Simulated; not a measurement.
# Reading a saddle point

A first-order saddle point of Si$_{2}$H$_{8}$Cl$_{2}$O$_{3}$, singlet, PBE0-D4/def2-TZVP, with one imaginary mode of 1090i cm⁻¹:

```tsv
atom	x (Å)	y (Å)	z (Å)
Si1	-0.8506	0.6622	-0.4753
Si2	0.8137	-1.2672	-0.8980
Cl3	-1.8179	-0.5496	-1.9648
Cl4	-2.5657	0.8527	0.7027
O5	-0.5204	1.8685	-1.5384
H6	0.2306	0.1510	1.8333
O7	0.1897	1.2933	0.8330
H8	0.0246	-0.9189	0.7195
O9	0.1083	-0.8612	1.9739
H10	2.0747	-1.4608	-0.1045
H11	0.2536	-2.6013	-1.2016
H12	1.2006	-0.5010	-2.1055
H13	0.1165	2.5066	-1.2092
H14	-0.2204	2.0711	1.2282
H15	0.9629	-1.2455	2.2066
```

Basis: def2-TZVPP and def2-QZVPP; cores frozen in the correlated methods. Extrapolation: Hartree–Fock as exp(−7.88 √X), correlation as X^−2.97.

**Question.** Which contacts change along the imaginary mode, and what lies on either side? (Judge from chemistry; the calculation decides.)

**Answer.** By the calculation: The step is Si₂H₄Cl₂O ([OH][Si]([SiH3])([Cl])[Cl]) + H₂O + H₂O → SiH₂Cl₂O₂ ([OH][Si]([OH])([Cl])[Cl]) + SiH₄ + H₂O, with the molecules in contact on both sides. Shortening one way: Si1–O7, Si2–H8, H6–O9; lengthening the same way: Si1–Si2, H6–O7, H8–O9.
```json
{"pair": "Si1–O7", "one side (Å)": "3.63", "saddle (Å)": "1.79", "other side (Å)": "1.61"}
{"pair": "Si2–H8", "one side (Å)": "3.96", "saddle (Å)": "1.83", "other side (Å)": "1.49"}
{"pair": "H6–O9", "one side (Å)": "1.76", "saddle (Å)": "1.03", "other side (Å)": "0.96"}
{"pair": "Si1–Si2", "one side (Å)": "2.33", "saddle (Å)": "2.58", "other side (Å)": "4.74"}
{"pair": "H6–O7", "one side (Å)": "0.98", "saddle (Å)": "1.52", "other side (Å)": "3.16"}
{"pair": "H8–O9", "one side (Å)": "0.97", "saddle (Å)": "1.26", "other side (Å)": "2.91"}
```

**Question.** Which side is lower, and how far does the saddle lie above each? (An estimate is asked for; the value comes from the calculation.)

**Answer.** By the calculation: The side with Si1–O7, Si2–H8, H6–O9 short is lower by 83.7 kJ/mol; the saddle lies 321.2 kJ/mol above it and 237.5 kJ/mol above the other (CCSD(T) at an estimated basis limit (MP2 extrapolated from triple and quadruple zeta, plus CCSD(T) − MP2 in triple zeta); electronic energies).

The T1 diagnostic stays at or below 0.012.

Labels in which every atom is bracketed show which atoms are joined, not bond orders.

For scale, one of the runs: CCSD(T)/def2-TZVPP, 373 basis functions, launched by `dft run in.yaml --threads 4 --pin off --events-out ev --progress --plain --max-ram 66560MiB --backend cuda --devices 0, --max-vram 37GiB`. Hardware: 4 CPU threads of an AMD EPYC 7R13 and a share of one NVIDIA H100, shared host. Wall time 25 s; peak host memory 0.85 GiB.
